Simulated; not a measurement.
A set of 12 reactions (redistribution), with CCSD(T)/CBS values in kJ/mol:

```csv
reaction,ΔE
`[Cl][AlH][GeH3]` + `[CH3][GeH]([F])[Cl]` → `[Cl][AlH][Cl]` + `[CH3][GeH]([F])[GeH3]`,-77.7
`C[CH](C)[Ga]([SH])[SH]` + `C[O][GeH]` → `C[O][Ga]([SH])[SH]` + `C[CH](C)[GeH]`,44.7
`[OH][AlH][SiH2]O` + `CBC(C)F` → `C[SiH2][AlH][OH]` + `CBC(O)F`,107.9
`[F][Zn][BH][SiH3]` + `[OH][GeH]1[CH2][SiH2]1` → `[F][Zn][GeH]1[CH2][SiH2]1` + `OB[SiH3]`,-203.3
`N[BH][GeH]([OH])[F]` + `[CH3][SbH2]` → `N[BH][SbH2]` + `[CH3][GeH]([OH])[F]`,-29.8
`[CH2]1[AlH][GaH]1` + `C=C[Si](N)(O)Cl` → `[OH][Al]1[CH2][GaH]1` + `C=C[SiH](N)Cl`,-35.1
`N#C[Si](Cl)(Cl)C#N` + `CO[SiH3]` → `C[Si](Cl)(Cl)C#N` + `N#CO[SiH3]`,-14.9
`[F][In]([F])[O][SiH3]` + `C[Se]C` → `C[Se][In]([F])[F]` + `CO[SiH3]`,-26.1
`CB([SiH3])CF` + `OC#[C][GeH3]` → `OB([SiH3])CF` + `CC#[C][GeH3]`,-205.6
`BB1C=C1` + `CO[CH2][AlH2]` → `CB1C=C1` + `BO[CH2][AlH2]`,-224.9
`CCN([SiH3])P` + `B[SiH](O)[SiH3]` → `O[SiH]([SiH3])P` + `BN([SiH3])CC`,-204.7
`N[Si](O)(F)Cl` + `[CH3][GeH]([NH2])[NH2]` → `N[Si](N)(O)Cl` + `[CH3][GeH]([NH2])[F]`,7.9
```

Isolated molecules relaxed with PBE0-D4/def2-TZVP; ΔE leaves out vibrations. CBS: MP2 limit from def2 TZ/QZ plus the TZ coupled-cluster correction, frozen cores. This one scheme is used for every species. DFT in def2-TZVPP. B3LYP here is the variant with VWN-RPA as its local correlation; programs differ in this. Elements past krypton have def2 core potentials. For Ga, Ge, In, Sb, Se outer-core shells are correlated without core-valence functions, which leaves a few kJ/mol of doubt a bond. Scalar relativity is left out up to krypton. Each species was taken in one conformer, which may not be the lowest.

**Question.** Give the mean, mean absolute and largest difference (level minus CCSD(T)/CBS, kJ/mol) for: r2SCAN-D4, B3LYP-D4, ωB97X-V, ωB97M-V, PBE, PBE0, B3LYP, HF/def2-TZVPP, CCSD/def2-TZVPP, CCSD(T)/def2-TZVPP, HF/def2-QZVPP, MP2/def2-QZVPP, MP2/CBS(def2), CCSD/CBS(def2). (Best estimate.)

**Answer.** Computed: 
```csv
level,mean,mean absolute,largest
r2SCAN-D4,-0.7,6.1,-15.8
B3LYP-D4,-0.4,5.5,-15.2
ωB97X-V,0.8,5.5,9.6
ωB97M-V,-0.7,3.9,-7.7
PBE,-0.7,9.6,-17.8
PBE0,-1.9,6.6,-18.3
B3LYP,-1.2,5.2,-14.3
HF/def2-TZVPP,-0.6,5.9,-13.0
CCSD/def2-TZVPP,0.2,2.2,-6.4
CCSD(T)/def2-TZVPP,0.3,1.9,-5.1
HF/def2-QZVPP,-0.3,5.9,-13.1
MP2/def2-QZVPP,-1.8,3.5,-7.8
MP2/CBS(def2),-2.0,3.9,-7.6
CCSD/CBS(def2),0.0,1.1,-2.9
```

The largest T1 diagnostic in the set is 0.017, for `[F][In]([F])[O][SiH3]` (customary mark 0.02).

CCSD(T)/CBS is a level of theory with its own doubt, and the functionals carry their triple-zeta basis error, so these figures describe this set and don't rank the functionals.

Wall times of runs on species here (4 to 15 atoms): PBE0-D4/def2-TZVPP single point (47 runs), 0.9 to 14 s each on 2 to 4 threads, plus one NVIDIA H100 GPU for 4 of the runs; wB97X-V/def2-TZVPP single point (47 runs), 2.4 to 18 s each on 2 to 4 threads, plus one NVIDIA H100 GPU for 4 of the runs; CCSD(T)/def2-QZVPP single point, 18 s on 4 threads; PBE0-D4/def2-TZVP vibrational analysis (34 runs), 11 s to 7.2 min each on 2 to 4 threads, plus one NVIDIA H100 GPU for 3 of the runs. They ran on various AMD EPYC, Arm Neoverse and Intel Xeon processors (where recorded). Some hosts and some GPUs were shared with other jobs. The program was a development build.
